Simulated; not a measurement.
A set of 12 reactions (ligand exchange), with CCSD(T)/CBS values in kJ/mol:

| reaction | ΔE |
| --- | --- |
| `C=C[SiH](O)I` + `C[SiH](O)O` → `C=C[Si@@H](O)O[Si@@H](C)O` + HI | -35.4 |
| `C[NH][GeH2][F]` + NH₃ → `[NH2][GeH2][F]` + CH₃NH₂ | 3.8 |
| `[OH][W]([OH])([OH])([F])([F])[Cl]` + HCl → `[OH][W]([OH])([OH])([F])([Cl])[Cl]` + H–F | 21.9 |
| `F[SiH2]C1C[SiH2]1` + `N[Si](F)(Cl)Cl` → `F[SiH2]N[Si](F)(Cl)Cl` + `C1C[SiH2]1` | -48.6 |
| `CBN(C)C` + `CCO` → `CBOCC` + `CNC` | -1.3 |
| `FBO[SiH3]` + `CC(=N)Cl` → `C/C(Cl)=N\[SiH3]` + `OBF` | 53.8 |
| `C=C[Si](N)(Cl)O[SiH3]` + `[OH][In]([SH])[Cl]` → `[SiH3][O][In]([SH])[Cl]` + `C=C[Si](N)(O)Cl` | 6.4 |
| `C[SiH2]BBr` + HCl → `Cl[SiH2]BBr` + CH₄ | -99.5 |
| `CC[CH](C)[AlH2]` + `C/C=C/N` → `C/C=C\[NH][AlH2]` + `CCCC` | -132.2 |
| `[SH][SnH2][SH]` + PH₃ → `[PH2][SnH2][SH]` + H₂S | 23.8 |
| `[F][Zn][Cl]` + CH₃OH → `C[O][Zn][F]` + HCl | 104.4 |
| `O[Si](O)(F)Cl` + `C=N` → `C=N[Si](O)(F)Cl` + H₂O | 59.3 |

Computed with an electronic-structure code on PBE0-D4/def2-TZVP structures; ΔE is electronic, products minus reactants. CCSD(T)/CBS is the MP2 limit (def2-TZVPP, def2-QZVPP) plus CCSD(T) − MP2 in def2-TZVPP, frozen cores. This one scheme is used for every species. Double bonds are as drawn, so ΔE can hold a change between cis and trans. Functionals use def2-TZVPP. B3LYP here is the variant with VWN-RPA as its local correlation; programs differ in this. def2 core potentials past Kr. For Br, Ge, I, In, Sn, W outer-core shells are correlated without core-valence functions, which leaves a few kJ/mol of doubt a bond. Scalar relativity is left out up to krypton. Each species was taken in one conformer, which may not be the lowest.

(1) Give the mean, mean absolute and largest difference (level minus CCSD(T)/CBS, kJ/mol) for: PBE0-D4, B3LYP-D4, ωB97X-V, ωB97M-V, B2PLYP, PBE, PBE0, B3LYP, HF/def2-TZVPP, MP2/def2-TZVPP, CCSD/def2-TZVPP, CCSD(T)/def2-TZVPP, HF/CBS(def2), CCSD/CBS(def2). (Estimate.)

The largest T1 diagnostic in the set is 0.022, for `[OH][W]([OH])([OH])([F])([Cl])[Cl]` (customary mark 0.02).

CCSD(T)/CBS is a level of theory with its own doubt, and the functionals carry their triple-zeta basis error, so these figures describe this set and don't rank the functionals.

Answers

(1) Computed: 
```json
{"level": "PBE0-D4", "mean": "0.9", "mean absolute": "3.3", "largest": "-8.1"}
{"level": "B3LYP-D4", "mean": "-1.4", "mean absolute": "3.6", "largest": "-7.1"}
{"level": "ωB97X-V", "mean": "1.2", "mean absolute": "3.7", "largest": "18.7"}
{"level": "ωB97M-V", "mean": "1.0", "mean absolute": "3.1", "largest": "13.9"}
{"level": "B2PLYP", "mean": "-1.2", "mean absolute": "3.8", "largest": "7.6"}
{"level": "PBE", "mean": "1.1", "mean absolute": "5.1", "largest": "14.8"}
{"level": "PBE0", "mean": "1.4", "mean absolute": "3.6", "largest": "10.3"}
{"level": "B3LYP", "mean": "-0.5", "mean absolute": "4.8", "largest": "15.5"}
{"level": "HF/def2-TZVPP", "mean": "0.3", "mean absolute": "12.6", "largest": "23.8"}
{"level": "MP2/def2-TZVPP", "mean": "-1.9", "mean absolute": "2.6", "largest": "-9.2"}
{"level": "CCSD/def2-TZVPP", "mean": "-0.3", "mean absolute": "4.2", "largest": "11.2"}
{"level": "CCSD(T)/def2-TZVPP", "mean": "-0.8", "mean absolute": "3.0", "largest": "-9.1"}
{"level": "HF/CBS(def2)", "mean": "0.2", "mean absolute": "13.0", "largest": "24.5"}
{"level": "CCSD/CBS(def2)", "mean": "0.4", "mean absolute": "1.9", "largest": "5.9"}
```

Wall-clock times of runs on species here (2 to 18 atoms): PBE0-D4/def2-TZVPP single point (46 runs), 0.15 to 13 s each on 2 to 4 threads, plus one NVIDIA H100 GPU for 4 of the runs; B97M-V/def2-TZVPP single point (36 runs), 0.45 to 49 s each on 2 to 4 threads, plus one NVIDIA H100 GPU for one of the runs; CCSD(T)/def2-QZVPP single point (14 runs), 0.75 to 87 s each on 2 threads, plus one NVIDIA H100 GPU for 3 of the runs; wB97M-V/def2-TZVPP single point (46 runs), 0.55 to 39 s each on 2 to 4 threads, plus one NVIDIA H100 GPU for 4 of the runs; MP2/def2-QZVPP single point (30 runs), 3.5 to 50 s each on 2 to 4 threads, plus one NVIDIA H100 GPU for 9 of the runs; PBE0-D4/def2-TZVP vibrational analysis (35 runs), 0.8 s to 5 min each on 2 to 4 threads, plus one NVIDIA H100 GPU for 4 of the runs. They ran on various AMD EPYC, Arm Neoverse and Intel Xeon processors (where recorded). Some hosts and some GPUs were shared with other jobs. The program was a development build.
